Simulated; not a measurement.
Species: Mc I. Configuration: [Rn] 5f14 6d10 7s2 7p3 (a chosen configuration; the ground configuration is not known).

Method: Dirac Kohn-Sham, SOGGA, spin-unpolarised, spherical densities, finite nucleus; open shells fill j = l - 1/2 first; Fermi nuclear charge, rms radius 6.1 fm (estimated from 0.836 A^(1/3) + 0.57 fm); computed with a radial shooting solver on a logarithmic mesh with Libxc functionals.

Energy parts (hartree):
part                        energy
total                  -50967.4993
kinetic                 75125.9226
electron-nucleus      -143345.7703
Hartree                 17982.9506
exchange-correlation     -730.6022

Orbitals (lengths in bohr, moments of r in powers of bohr):
orbital  occ.  eigenvalue (hartree)       <r^4>
1s1/2       2             -7564.015   5.255e-08
2s1/2       2             -1557.588   6.160e-06
2p1/2       2             -1523.097   3.122e-06
2p3/2       4             -1058.527  0.00001039
3s1/2       2             -420.0359   0.0002240
3p1/2       2             -402.0295   0.0001778
3p3/2       4             -289.1827   0.0004217
3d3/2       4             -259.8709   0.0002519
3d5/2       6             -241.2848   0.0003114
4s1/2       2             -121.6528    0.004194
4p1/2       2             -112.5750    0.003985
4p3/2       4             -80.13541    0.008329
4d3/2       4             -65.79221    0.007801
4d5/2       6             -60.71643    0.009262
4f5/2       6             -41.92842    0.007407
4f7/2       8             -40.42170    0.008019
5s1/2       2             -32.46694     0.05951
5p1/2       2             -28.30968     0.06391
5p3/2       4             -18.82915      0.1316
5d3/2       4             -12.71857      0.1695
5d5/2       6             -11.40351      0.2026
5f5/2       6              -4.13063      0.3890
5f7/2       8              -3.83888      0.4282
6s1/2       2              -6.33242      0.9657
6p1/2       2              -4.76653       1.239
6p3/2       4              -2.65383       3.016
6d3/2       4              -0.82506       8.734
6d5/2       6              -0.64521       12.01
7s1/2       2              -0.61168       36.49
7p1/2       2              -0.26840       93.45
7p3/2       1              -0.09018       548.1

The highest occupied level is 7p3/2 at -2.454 eV. Summed over all electrons, <r^2> = 91.95 bohr^2, which gives a Langevin (diamagnetic) susceptibility term of -72.8 x 10^-6 cm^3/mol.

Time and hardware: the run behind this took 0.27 s (wall time) on one thread (processor not recorded).
